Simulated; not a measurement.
Q: Method: scalar-relativistic Kohn-Sham, LB94 model potential, spin-polarised, spherical densities, finite nucleus; open shells are filled with parallel spins first (spin-orbit coupling, left out, can overturn this in heavy ions); Fermi nuclear charge, rms radius of each element as measured or else 0.836 A^(1/3) + 0.57 fm; computed with a radial shooting solver on a logarithmic mesh with Libxc functionals. Response by self-consistent Sternheimer equations with the Hartree and adiabatic LDA kernel, the relativistic mass of each level held fixed and spin-orbit coupling left out. For heavy and open-shell atoms this level of theory can miss by tens of per cent. Estimate the static dipole polarisabilities of Cr ([Ar] 3d5 4s1) and Md3+ ([Rn] 5f12) and the C6 coefficients of the three pairs.

A: alpha = 50.72 and 6.380 bohr^3; C6 = 366.6 (Cr-Cr), 91.75 (Cr-Md3+), 44.49 (Md3+-Md3+) hartree bohr^6.

Run times: of two timed runs behind this, the shorter took 1.3 s of wall time and the longer 3.3 s, on one thread (processor not recorded).
